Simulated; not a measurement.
All-electron atom: Th71+ in [Ar] 3d1.

Calculated with a radial shooting solver on a logarithmic mesh with Libxc functionals: scalar-relativistic Kohn-Sham, PBE, spin-polarised, spherical densities, finite nucleus; open shells are filled with parallel spins first (spin-orbit coupling, left out, can overturn this in heavy ions); Fermi nuclear charge, rms radius 5.7848 fm.

Energy parts (eV):
| part | energy |
|---|---|
| total | -558684.78 |
| kinetic | 673315.00 |
| electron-nucleus | -1280990.69 |
| Hartree | 55419.41 |
| exchange-correlation | -6428.51 |

Orbitals (lengths in bohr, moments of r in powers of bohr):
[
 {"orbital": "1s up", "occ.": "1", "eigenvalue (eV)": "-115806.4", "<r>": "0.01410"},
 {"orbital": "1s down", "occ.": "1", "eigenvalue (eV)": "-115806.3", "<r>": "0.01410"},
 {"orbital": "2s up", "occ.": "1", "eigenvalue (eV)": "-26133.91", "<r>": "0.05883"},
 {"orbital": "2s down", "occ.": "1", "eigenvalue (eV)": "-26126.73", "<r>": "0.05882"},
 {"orbital": "2p up", "occ.": "3", "eigenvalue (eV)": "-22839.84", "<r>": "0.05437"},
 {"orbital": "2p down", "occ.": "3", "eigenvalue (eV)": "-22833.79", "<r>": "0.05435"},
 {"orbital": "3s up", "occ.": "1", "eigenvalue (eV)": "-10181.65", "<r>": "0.1447"},
 {"orbital": "3s down", "occ.": "1", "eigenvalue (eV)": "-10172.70", "<r>": "0.1448"},
 {"orbital": "3p up", "occ.": "3", "eigenvalue (eV)": "-9235.394", "<r>": "0.1459"},
 {"orbital": "3p down", "occ.": "3", "eigenvalue (eV)": "-9226.600", "<r>": "0.1460"},
 {"orbital": "3d up", "occ.": "1", "eigenvalue (eV)": "-8533.989", "<r>": "0.1301"},
 {"orbital": "3d down", "occ.": "0", "eigenvalue (eV)": "-8522.651", "<r>": "0.1302"}
]

The highest occupied level is 3d up at -8534.0 eV. For comparison, the ionisation energy in NIST's Atomic Spectra Database is 8720 eV (theoretical). In exact Kohn-Sham theory the highest level is minus the ionisation energy, but local and semilocal functionals leave it too shallow, through self-interaction and a potential that decays too fast; potentials with the right tail come closer. The spin density at the nucleus is -58.7 e/bohr^3 (1s -8.9, 2s -197.6, 3s 147.8).

Timing: the calculation behind this needed 0.12 s (wall time) on one thread (processor not recorded).
